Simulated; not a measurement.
`CCC(F)(F)F` + `OCF` → `FCOC(F)(F)F` + `CC` at 500 K and 1 bar (substitution at a C–C bond).

Computed with an electronic-structure code on PBE0-D4/def2-TZVP structures; ΔE is electronic, products minus reactants. CBS: MP2 limit from def2 TZ/QZ plus the TZ coupled-cluster correction, frozen cores. This one scheme is used for every species. One conformer a species, not always the lowest.

```
      species  CCSD(T)/CBS energy (Eh)  H − E (kJ/mol)  S (J/(mol·K))
 `CCC(F)(F)F`               -416.56297           256.0          386.3
        `OCF`               -214.81254           142.5          286.9
`FCOC(F)(F)F`               -551.64457           175.3          399.6
         `CC`                -79.71954           220.5          259.9
```

H − E and S are ideal-gas, rigid-rotor, harmonic terms from PBE0-D4/def2-TZVP, for one conformer and one mirror image of each species. 1 Eh = 2625.50 kJ/mol, R = 8.31446 J/(mol·K).

Question: By hand: ΔE, ΔH, ΔS and ΔG.

Answer: ΔE = (-551.64457) + (-79.71954) − (-416.56297) − (-214.81254) = 0.01140 Eh = 29.9 kJ/mol. Δ(H − E) = 175.3 + 220.5 − 256.0 − 142.5 = -2.7, so ΔH = 27.2 kJ/mol. ΔS = 399.6 + 259.9 − 386.3 − 286.9 = -13.7 J/(mol·K). ΔG = 27.2 − 500 × (-13.7)/1000 = 34.0 kJ/mol.

Question: By hand: the equilibrium constant, and the temperature at which ΔG would vanish if ΔH and ΔS stayed fixed.

Answer: log₁₀ K = −ΔG/(RT ln 10) = -3.6. ΔH and −TΔS have one sign here, so there is no such temperature.

The number of gas molecules stays the same, so ΔS is small and ΔH decides. A doubt of 5 kJ/mol in ΔE shifts log₁₀ K by 0.5 here. Other conformers and mirror images would add mixing entropy, several J/(mol·K) or more a flexible species. Modes under 60 cm⁻¹, often nearly free rotors, make the harmonic entropy too high. These are equilibria of isolated gas molecules and say nothing of rates. Largest T1 diagnostic: 0.012 (customary marks: 0.02 for closed shells, 0.045 for open ones).

Wall times of runs on species here (6 to 11 atoms): PBE0-D4/def2-TZVP relaxation (4 runs), 2.7 to 31 s each on 2 to 4 threads, plus one NVIDIA H100 GPU for one of the runs; PBE0-D4/def2-TZVP vibrational analysis (4 runs), 20 s to 2.3 min each on 2 to 4 threads, plus one NVIDIA H100 GPU for one of the runs. They ran on AMD EPYC 7R13 or Arm Neoverse V1 (where recorded). Some hosts and some GPUs were shared, so the times are rough. The program was a development build.
